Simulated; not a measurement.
Consider the ligand exchange at a B–C bond: `[SiH3][SiH2]BC=S` + H–F → `FB[SiH2][SiH3]` + `C=S`.

Computed with an electronic-structure code on PBE0-D4/def2-TZVP structures; ΔE is electronic, products minus reactants. CCSD(T)/CBS adds triple-zeta CCSD(T) − MP2 to the extrapolated MP2 energy (def2 sets, frozen cores). This one scheme is used for every species. Functionals use def2-TZVPP. B3LYP here is the variant with VWN-RPA as its local correlation; programs differ in this. One conformer a species, not always the lowest. Close contacts that the SMILES don't draw, and that count in the energies: S···B 2.18 Å in `[SiH3][SiH2]BC=S`.

```json
{"level": "r2SCAN-D4", "ΔE (kJ/mol)": "-76.9", "difference from CCSD(T)/CBS": "9.9"}
{"level": "PBE0-D4", "ΔE (kJ/mol)": "-74.0", "difference from CCSD(T)/CBS": "12.8"}
{"level": "B3LYP-D4", "ΔE (kJ/mol)": "-93.4", "difference from CCSD(T)/CBS": "-6.6"}
{"level": "ωB97X-V", "ΔE (kJ/mol)": "-100.9", "difference from CCSD(T)/CBS": "-14.1"}
{"level": "B2PLYP", "ΔE (kJ/mol)": "-100.0", "difference from CCSD(T)/CBS": "-13.2"}
{"level": "PBE", "ΔE (kJ/mol)": "-74.8", "difference from CCSD(T)/CBS": "12.0"}
{"level": "r2SCAN", "ΔE (kJ/mol)": "-79.5", "difference from CCSD(T)/CBS": "7.3"}
{"level": "PBE0", "ΔE (kJ/mol)": "-82.6", "difference from CCSD(T)/CBS": "4.2"}
{"level": "B3LYP", "ΔE (kJ/mol)": "-109.0", "difference from CCSD(T)/CBS": "-22.2"}
{"level": "HF/def2-TZVPP", "ΔE (kJ/mol)": "-149.5", "difference from CCSD(T)/CBS": "-62.7"}
{"level": "MP2/def2-TZVPP", "ΔE (kJ/mol)": "-79.7", "difference from CCSD(T)/CBS": "7.1"}
{"level": "SCS-MP2/def2-TZVPP", "ΔE (kJ/mol)": "-98.3", "difference from CCSD(T)/CBS": "-11.5"}
{"level": "CCSD(T)/def2-TZVPP", "ΔE (kJ/mol)": "-93.2", "difference from CCSD(T)/CBS": "-6.4"}
{"level": "HF/def2-QZVPP", "ΔE (kJ/mol)": "-150.1", "difference from CCSD(T)/CBS": "-63.3"}
{"level": "MP2/def2-QZVPP", "ΔE (kJ/mol)": "-76.3", "difference from CCSD(T)/CBS": "10.5"}
{"level": "HF/CBS(def2)", "ΔE (kJ/mol)": "-150.2", "difference from CCSD(T)/CBS": "-63.4"}
{"level": "CCSD(T)/CBS", "ΔE (kJ/mol)": "-86.8", "difference from CCSD(T)/CBS": "0"}
```

Largest T1 diagnostic among the species: 0.020.

From PBE to PBE0 (25 % exact exchange), in def2-TZVPP and without D4, ΔE moves by −7.8 kJ/mol. The D4 term adds +15.6 kJ/mol with B3LYP and +8.6 kJ/mol with PBE0; it sums over pairs of atoms, weighted by their polarisabilities, and B3LYP, whose exchange is more repulsive, gets the larger term. In def2-TZVPP, CCSD(T) changes the Hartree–Fock value by +56.4 kJ/mol (the triples alone add +11.5 kJ/mol) and MP2 changes it by +69.8 kJ/mol.

CCSD(T)/CBS has its own doubt, a few kJ/mol and more with outer-core shells, so smaller differences from it don't rank the levels.

Wall times of runs on species here (2 to 12 atoms): PBE0-D4/def2-TZVPP single point (4 runs), 0.15 to 5.5 s each on 2 to 4 threads; r2SCAN-D4/def2-TZVPP single point (4 runs), 0.5 to 7.5 s each on 2 to 4 threads; wB97X-V/def2-TZVPP single point (4 runs), 0.4 to 14 s each on 2 to 4 threads; PBE0-D4/def2-TZVP vibrational analysis (3 runs), 1.2 s to 2.8 min each on 2 threads; PBE0-D4/def2-TZVP relaxation (4 runs), 0.76 to 58 s each on 2 to 4 threads; CCSD(T)/def2-TZVPP single point (4 runs), 0.25 s to 2.4 min each on 2 to 4 threads. They ran on Arm Neoverse V1 or Arm Neoverse V2 (where recorded). Some hosts were shared with other jobs. The program was a development build.
